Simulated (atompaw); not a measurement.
LDA (PW92) PAW (atompaw) dataset for U (Z = 92), scalar-relativistic all-electron reference.

atompaw 4.2.0.5 input, output lines left out:

```
U 92
LDA-PW scalarrelativistic loggrid 2001 logderivrange -4 5 226
7 7 6 5 0 0
7 0 1.75
7 1 0.25
6 2 1
5 3 3
0 0 0
c
c
c
c
c
c
v
c
c
c
c
v
v
c
c
c
v
c
v
3
3.00 2.75 2.30 2.05
y
0.5
n
n
y
1.15
n
y
2.15
n
custom polynom vanderbiltortho besselshape
4 0.5 ultrasoft
3.00
3.00
3.00
3.00
3.00
3.00
3.00
1.80
```

All-electron outer shells of the reference configuration (LDA (PW92), scalar-relativistic, ld1.x):

```json
{"shell": "5d", "level (eV)": "-99.37", "outermost node (bohr)": "0.43", "outermost maximum (bohr)": "0.80"}
{"shell": "6s", "level (eV)": "-48.46", "outermost node (bohr)": "0.78", "outermost maximum (bohr)": "1.35"}
{"shell": "6p", "level (eV)": "-23.73", "outermost node (bohr)": "0.89", "outermost maximum (bohr)": "1.61"}
{"shell": "7s", "level (eV)": "-4.63", "outermost node (bohr)": "1.75", "outermost maximum (bohr)": "3.42"}
{"shell": "5f", "level (eV)": "-3.85", "outermost node (bohr)": "0.44", "outermost maximum (bohr)": "1.07"}
{"shell": "6d", "level (eV)": "-2.76", "outermost node (bohr)": "1.07", "outermost maximum (bohr)": "2.41"}
{"shell": "7p", "level (eV)": "-1.41", "outermost node (bohr)": "2.21", "outermost maximum (bohr)": "4.97"}
```

Problem. Estimate the cutoffs (Ry, on a coarse ladder) from which the occupation-weighted sum of valence levels, in a spherical-Bessel basis at the reference potential, stays within 10 and 1 mRy of its value at 400 Ry.

Solution. 15 Ry and 25 Ry.

Problem. Does the potential have ghost states?

Solution. Ghost state, extra bound levels that the all-electron valence spectrum of the same l lacks: s at -56.6 eV. A true bound ghost makes a file unfit for plane-wave use.

Problem. Is the overlap operator S = 1 + Σ q|β⟩⟨β| positive definite (Bessel basis up to 400 Ry)?

Solution. Yes: its lowest eigenvalue is 0.38 (s channel).

Problem. Which valence shell sets the plane-wave cutoff?

Solution. 5f: its level needs 18 Ry to come within 1 mRy, against 10 Ry for 6p.

Timing: the atompaw run behind this took 11 s on one thread (processor not recorded).
